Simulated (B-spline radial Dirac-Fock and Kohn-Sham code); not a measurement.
## Relativistic shifts of the levels of Sg¹⁰⁺

System: seaborgium as Sg¹⁰⁺, configuration [Rn] 5f10 (tabulated as the ground configuration, which this calculation does not bear out).

Both columns are ΔSCF binding energies of the configuration average from a B-spline atomic structure program: non-relativistic Hartree-Fock with a point nucleus, and Dirac-Fock with a finite nucleus and the Coulomb interaction alone, averaged over the two j levels with weights 2j+1.

| shell | Hartree-Fock (eV) | Dirac-Fock (eV) | shift (eV) | shift (%) |
| --- | --- | --- | --- | --- |
| 1s | 135698.7 | 166150.8 | +30452.07 | +22.44 |
| 2s | 24534.8 | 33193.3 | +8658.44 | +35.29 |
| 2p | 23825.8 | 26855.5 | +3029.61 | +12.72 |
| 3s | 6681.5 | 8959.0 | +2277.49 | +34.09 |
| 3p | 6325.2 | 7207.2 | +882.04 | +13.94 |
| 3d | 5666.0 | 5632.3 | -33.71 | -0.59 |
| 4s | 1986.9 | 2644.3 | +657.42 | +33.09 |
| 4p | 1812.9 | 2060.1 | +247.18 | +13.63 |
| 4d | 1488.5 | 1474.4 | -14.09 | -0.95 |
| 4f | 1032.9 | 960.4 | -72.51 | -7.02 |
| 5s | 607.3 | 788.6 | +181.34 | +29.86 |
| 5p | 531.0 | 592.1 | +61.12 | +11.51 |
| 5d | 392.2 | 382.5 | -9.79 | -2.50 |
| 5f | 220.5 | 201.4 | -19.03 | -8.63 |
| 6s | 213.1 | 258.1 | +45.02 | +21.13 |
| 6p | 182.7 | 195.9 | +13.16 | +7.20 |

Relativity binds 1s, 2s, 2p, 3s, 3p, 4s, 4p, 5s, 5p, 6s, 6p more strongly, among those listed most of all 2s in relative terms, and 3d, 4d, 4f, 5d, 5f more weakly, because the contracted s and p shells screen the nucleus better.
